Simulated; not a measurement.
Reaction (redistribution): `OB(S)[SiH2]Cl` + `[CH3][AlH2]` → `[AlH2][SiH2]Cl` + `CB(O)S`

Calculated with an electronic-structure code (gas phase, PBE0-D4/def2-TZVP geometries, no zero-point term in ΔE). CCSD(T)/CBS adds triple-zeta CCSD(T) − MP2 to the extrapolated MP2 energy (def2 sets, frozen cores). This one scheme is used for every species. Functionals use def2-TZVPP. Each species was taken in one conformer, which may not be the lowest.

```csv
level,ΔE (kJ/mol)
r2SCAN-D4,-25.4
ωB97X-V,-26.9
PBE0,-31.6
HF/def2-TZVPP,-38.2
MP2/def2-TZVPP,-22.6
CCSD(T)/def2-TZVPP,-26.9
HF/def2-QZVPP,-38.2
SCS-MP2/def2-QZVPP,-24.6
```

**Question.** What does CCSD(T)/CBS give? (An estimate is asked.)

**Answer.** Computed: -26.7 kJ/mol. The listed levels differ from it by 1.3, -0.2, -4.9, -11.5, 4.1, -0.2, -11.5, 2.1 kJ/mol.

Largest T1 diagnostic among the species: 0.013.

In def2-TZVPP, CCSD(T) changes the Hartree–Fock value by +11.3 kJ/mol (the triples alone add +2.5 kJ/mol) and MP2 changes it by +15.6 kJ/mol. From PBE to PBE0 (25 % exact exchange), in def2-TZVPP and without D4, ΔE moves by −3.0 kJ/mol.

CCSD(T)/CBS has its own doubt, a few kJ/mol and more with outer-core shells, so smaller differences from it don't rank the levels.

Wall times of runs on species here (7 to 9 atoms): PBE0-D4/def2-TZVPP single point (4 runs), 1.2 to 2.6 s each on 2 to 4 threads; CCSD(T)/def2-QZVPP single point, 6.2 min on 2 threads. They ran on Arm Neoverse V1 or Intel Xeon Platinum 8581C (where recorded). Some hosts were shared, and the program was a development build.
